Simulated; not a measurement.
Zn(CN)2 (ZnC2N2), relaxed as a singlet with RKS PBE0-D4/def2-SVP, starting from the GFN2-xTB geometry. Force threshold 0.02 eV/Å.

Start:

Cartesian coordinates in Å:
```
Zn 0.009 0.011 -0.005
C -0.300 -0.688 -1.803
N -0.479 -1.106 -2.851
C 0.301 0.694 1.800
N 0.469 1.090 2.858
```

Task: Estimate the energy that the relaxation releases and the steps that it takes.

Result: 2.4 kcal/mol, in 4 steps; 5.5 s on 4 threads of Arm Neoverse V1 on a shared host. No frequencies were taken in this run, so the end may be a saddle point.

Task: Does the start keep its bonding and symmetry?

Result: By distances, no bond broke or formed. The bond that changes most is Zn1–C2, from 1.95 to 1.89 Å (atoms count from 1). Point group D∞h at the start, D∞h at the end, both within 0.05 Å.

Task: Predict the relaxed structure.

Result: 
```xyz
5

Zn    0.0022    0.0027   -0.0014
C    -0.2899   -0.6678   -1.7443
N    -0.4689   -1.0853   -2.8126
C     0.2911    0.6710    1.7428
N     0.4655    1.0794    2.8155
```
Bond lengths: 2 × C–Zn 1.89 Å; 2 × C–N 1.16 Å.
